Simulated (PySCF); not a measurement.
# How methods differ on the ionisation energy of Cm⁷⁸⁺

Cm⁷⁸⁺ [Ar] → Cm⁷⁹⁺ [Ne] 3s2 3p5 [3p1/2^2 3p3/2^3, M_J = 3/2], as a difference of total energies. Computed with PySCF 2.14 in an even-tempered Gaussian basis (17 s from 31 bohr⁻², ratio 2.4; 15 p from 41 bohr⁻², ratio 2.4; 4 d from 140 bohr⁻², ratio 2.6; 4 f from 220 bohr⁻², ratio 2.6), with the two-component X2C-1e Hamiltonian. Correlated levels: 1s2 frozen; the 50 highest virtual spinors dropped. "Screened" scales the spin-orbit matrix elements by Boettger's factors to mimic the two-electron term; Breit and QED terms are absent.

```
                    method  ionisation energy (eV)
           GHF (spin-free)                 11098.9
          GMP2 (spin-free)                 11100.1
 GHF (screened spin-orbit)                 10763.2
GMP2 (screened spin-orbit)                 10764.5
```

Breit and QED terms and the two-electron picture change are absent.

The spin-free rows lack the spin-orbit shift.

For comparison: 10760 ± 120 eV (theoretical estimate listed by NIST; NIST Atomic Spectra Database, ionization energies).
